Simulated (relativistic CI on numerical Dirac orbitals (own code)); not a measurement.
## Line list: Electric-dipole lines, Ds40+

These numbers are calculated, not measured: Dirac-Coulomb-Breit CI, orbitals from a KLI potential per configuration, model QED, unscaled Slater integrals (own radial code, finite nucleus).

Configurations in the expansion (outside the closed core [Kr] 4d10 4f14): 5s2.5p6.5d2, 5s2.5p6.5d.5f, 5s2.5p5.5d3, 5s2.5p6.5d.5g, 5s2.5p6.5d.6s, 5s2.5p5.5d2.5f, 5s.5p6.5d3, 5s2.5p6.5f.6s, 5s2.5p6.5d.6p, 5s2.5p5.5d2.5g, 5s.5p6.5d2.5f, 5s2.5p6.5f.5g, 5s2.5p6.6s.6p, 5s2.5p6.5d.6d, 5s2.5p5.5d2.6s, 5s.5p6.5d2.5g, 5s2.5p6.5g.6p, 5s2.5p6.5d.6f, 5s2.5p5.5d2.6p, 5s2.5p6.5d.7s, 5s2.5p6.5f2, 5s2.5p5.5f3, 5s2.5p6.5g2, 5s2.5p5.5f.5g2, 5s2.5p6.6s2, 5s2.5p5.5f.6s2, 5p6.5d4, 5p5.5d5, 5p5.5d4.5f, 5s2.5p6.5f.6p, 5s2.5p5.5f2.6p, 5s2.5p6.5g.6s, 5s2.5p5.5f.5g.6s, 5s2.5p6.6p2, 5s2.5p5.5f.6p2. Double excitations out of closed p, d and f shells are left out; levels of such configurations are missing from the list, as are those of other unlisted configurations, and high levels can miss mixing partners. These lack a partner that the ground configuration has and come out too high: 5s2.5p5.5d2.5g, 5s.5p6.5d2.5f, 5s2.5p5.5d2.6s, 5s.5p6.5d2.5g, 5s2.5p5.5d2.6p.

```csv
λ vac (Å),Lower,Upper,A (s⁻¹),gf,Branching (%)
25.789,5s2.5p6.5d2 3F_2 [1],5s2.5p5.5d2.6s 3G°_3 [393],4.76e+12,3.33e+00,97.9
30.322,5s2.5p6.5d2 3F_2 [1],5s2.5p5.5d3 3D°_1 [126],9.89e+12,4.09e+00,70.3
30.372,5s2.5p6.5d2 3F_3 [3],5s2.5p5.5d3 1G°_4 [216],2.68e+12,3.33e+00,22.1
30.584,5s2.5p6.5d2 3P_2 [4],5s2.5p5.5d3 3S°_1 [218],8.67e+12,3.65e+00,71.2
30.671,5s2.5p6.5d2 1G_4 [6],5s2.5p5.5d3 1F°_3 [220],6.97e+12,6.88e+00,66.2
30.705,5s2.5p6.5d2 3P_1 [5],5s2.5p5.5d3 3D°_2 [215],6.80e+12,4.80e+00,65.5
30.716,5s2.5p6.5d2 1G_4 [6],5s2.5p5.5d3 1G°_4 [216],9.46e+12,1.20e+01,77.9
30.819,5s2.5p6.5d2 1D_2 [8],5s2.5p5.5d3 3P°_2 [380],7.49e+12,5.33e+00,99.8
30.824,5s2.5p6.5d2 1D_2 [8],5s2.5p5.5d3 3D°_3 [379],5.95e+12,5.93e+00,76.0
30.834,5s2.5p6.5d2 3F_3 [3],5s2.5p5.5d3 3D°_2 [184],6.42e+12,4.58e+00,84.3
30.874,5s2.5p6.5d2 3F_4 [7],5s2.5p5.5d3 3G°_5 [361],8.11e+12,1.28e+01,99.7
30.884,5s2.5p6.5d2 3F_4 [7],5s2.5p5.5d3 3D°_3 [360],5.81e+12,5.81e+00,73.9
30.957,5s2.5p6.5d2 3F_4 [7],5s2.5p5.5d3 3F°_4 [354],7.82e+12,1.01e+01,99.9
31.414,5s2.5p6.5d2 3F_2 [1],5s2.5p5.5d3 3F°_2 [112],6.71e+12,4.96e+00,99.8
47.526,5s2.5p6.5d2 3F_2 [1],5s2.5p5.5d3 1F°_3 [73],2.05e+12,4.86e+00,60.9
47.815,5s2.5p6.5d2 3F_2 [1],5s2.5p6.5d.5f 3G°_3 [72],2.97e+12,7.13e+00,79.4
48.708,5s2.5p6.5d2 3F_3 [3],5s2.5p6.5d.5f 3G°_4 [90],3.00e+12,9.59e+00,68.8
48.739,5s2.5p6.5d2 3F_3 [3],5s2.5p6.5d.5f 3F°_3 [89],1.68e+12,4.19e+00,40.8
49.042,5s2.5p6.5d2 3P_2 [4],5s2.5p6.5d.5f 3D°_2 [91],2.46e+12,4.43e+00,61.9
49.053,5s2.5p6.5d2 1G_4 [6],5s2.5p6.5d.5f 1H°_5 [93],3.83e+12,1.52e+01,97.0
49.284,5s2.5p5.5d3 3H°_6 [23],5s2.5p5.5d2.5f 3I_7 [251],1.95e+12,1.07e+01,81.3
49.363,5s2.5p6.5d2 3P_2 [4],5s2.5p6.5d.5f 3F°_3 [89],2.22e+12,5.67e+00,53.8
49.599,5s2.5p6.5d2 1G_4 [6],5s2.5p6.5d.5f 3G°_4 [90],1.33e+12,4.41e+00,30.5
50.282,5s2.5p6.5d2 3F_2 [1],5s2.5p6.5d.5f 3F°_2 [59],2.19e+12,4.16e+00,97.4
54.006,5s2.5p6.5d2 3F_4 [7],5s2.5p6.5d.5f 3G°_5 [99],2.58e+12,1.24e+01,91.2
54.374,5s2.5p6.5d2 1D_2 [8],5s2.5p6.5d.5f 1F°_3 [100],2.81e+12,8.72e+00,96.9
54.693,5s2.5p6.5d2 3F_4 [7],5s2.5p6.5d.5f 3F°_4 [96],2.88e+12,1.16e+01,98.3
54.767,5s2.5p6.5d2 1D_2 [8],5s2.5p6.5d.5f 3P°_2 [98],2.35e+12,5.28e+00,97.2
55.543,5s2.5p6.5d2 3F_4 [7],5s2.5p5.5d3 3D°_3 [95],2.15e+12,6.97e+00,90.6
56.134,5s2.5p6.5d2 1G_4 [6],5s2.5p6.5d.5f 3G°_4 [74],1.51e+12,6.44e+00,68.1
```

Terms are leading LS components. Brackets give the number of a level in order of energy, since labels repeat. The list gives strong lines, with weight on those to low levels, without lines whose two gauges differ by over a factor of 2.5, among the lowest 400 of 6593 levels, so that lines to higher ones, which can be the strongest, are missing. Levels whose partners in the same complex of configurations lie outside the list can be far off, and so can their lines. Rates are taken at the computed energies, electric ones in the length gauge.

At this charge energies of transitions that change n are usually good to better than 1 %, and those within a shell (Δn = 0) to a few per cent. Terms inside the open d or f shell come out 10 to 20 % too wide with unscaled integrals.

LS names give the leading component of a level, which can be under half, so a name can repeat, a term be missing and a line seem to break the LS rules.

Cost: the run behind this needed 12 s (wall time) on one thread of Intel Xeon Platinum 8375C (Ice Lake). The host was shared with other jobs.
